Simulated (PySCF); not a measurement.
# Electric field gradients and quadrupole coupling constants

Species: C₄H₅F₃OS.
Z-matrix (Å and degrees, PBE0-D3(BJ)/def2-SVP geometry), rows numbered from 1:
```
C 
C   1  1.5156
S   2  1.8171  1  113.55
C   3  1.7601  2   98.46  1   -81.36
O   4  1.1991  3  126.08  2     0.51
C   4  1.5478  3  112.91  2  -177.91
F   6  1.3190  4  110.38  3  -168.80
F   6  1.3309  4  110.02  3    71.14
F   6  1.3310  4  110.69  3   -48.13
H   1  1.0989  2  110.79  3    63.65
H   1  1.0997  2  111.48  3   -57.48
H   1  1.1013  2  109.82  3  -177.34
H   2  1.1002  1  112.04  3   117.85
H   2  1.1000  1  111.60  3  -120.68
```

Field gradients from the PBE0/pcSseg-1 density (PySCF, non-relativistic), principal values in atomic units, ordered |Vxx| ≤ |Vyy| ≤ |Vzz|:

| atom | Vxx | Vyy | Vzz |
| --- | --- | --- | --- |
| S3 | 0.0117 | 2.0396 | -2.0513 |
| O5 | 0.5408 | 1.1712 | -1.7120 |

Find the asymmetry η = (Vxx − Vyy)/Vzz and the couplings χ = eQV/h (234.96 MHz × Q in barn × V in au), with Q(33S) = −0.0678 b, Q(17O) = −0.0256 b.

| atom | environment | nucleus | η | χzz (MHz) | χxx (MHz) | χyy (MHz) |
| --- | --- | --- | --- | --- | --- | --- |
| S3 | sulfur bonded to 2 C | 33S | 0.99 | 32.68 | -0.19 | -32.49 |
| O5 | carbonyl oxygen | 17O | 0.37 | 10.30 | -3.25 | -7.04 |

At S3 η is above 0.9: Vyy and Vzz are nearly equal in size and opposite in sign, so a small change could swap them and flip the sign of χzz. The tensor is traceless: Vxx + Vyy + Vzz = 0.

What is Vzz at S3 in SI units (1 au = 9.71736 × 10²¹ V/m²)?

-2.0513 au = -19.933 × 10²¹ V/m².

What couplings would deuterons (Q(2H) = 0.00286 b) have in place of the hydrogens, at this geometry?

| atom | bonded to | bond length (Å) | Vzz (au) | η | χzz (kHz) |
| --- | --- | --- | --- | --- | --- |
| H10 | C1 | 1.099 | 0.2896 | 0.03 | 195 |
| H11 | C1 | 1.100 | 0.2907 | 0.04 | 195 |
| H12 | C1 | 1.101 | 0.2901 | 0.03 | 195 |
| H13 | C2 | 1.100 | 0.2851 | 0.06 | 192 |
| H14 | C2 | 1.100 | 0.2819 | 0.07 | 189 |

Geometry: PBE0-D3(BJ)/def2-SVP, one conformer, isolated molecule. The basis is small and wasn't made for field gradients, so the couplings can be 20 % off.

The PBE0/pcSseg-1 NMR shielding run behind this (14 atoms in its input) took 19 s (wall time) on one thread (processor not recorded).
